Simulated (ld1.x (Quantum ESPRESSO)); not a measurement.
## Building the RRKJ potential for Zr (PBEsol, scalar-relativistic).

ld1.x (Quantum ESPRESSO) 7.5 input, shortened:

```
&input
   title='Zr', zed=40., rel=1, dft='PBESOL', iswitch=3,
   config='[Kr] 4d2.5 5s1.5 5p0'
 /
 &inputp
   pseudotype=2, tm=.false., rho0=0.001, lloc=-1, rcloc=1.00,
   nlcc=.true., new_core_ps=.true., rcore=1.35
 /
3
4S  1  0   2.00   0.00  1.55  1.55  0.0
4P  2  1   6.00   0.00  1.30  1.30  0.0
4D  3  2   2.50   0.00  2.15  2.15  0.0
 &test
   configts(1)='4s2 4p6 4d2.5 5s1.5 5p0'
 /
```

Occupied shells without a wave of their own: 5s. They enter only through the test configuration that unscreens the potential, and ld1.x also counts them in the model core charge.

Q: Is a potential produced?

A: No. ld1.x (Quantum ESPRESSO) 7.5 stopped with "run_pseudo: Errors in PS-KS equation": the pseudo-atom solver did not find the valence states with the expected number of nodes, which is the usual sign of a ghost state. Before that it printed "Warning: n=2, l=0 expected 1 nodes, found 2".

The run behind this lasted 0.63 s of wall time on one thread (processor not recorded).
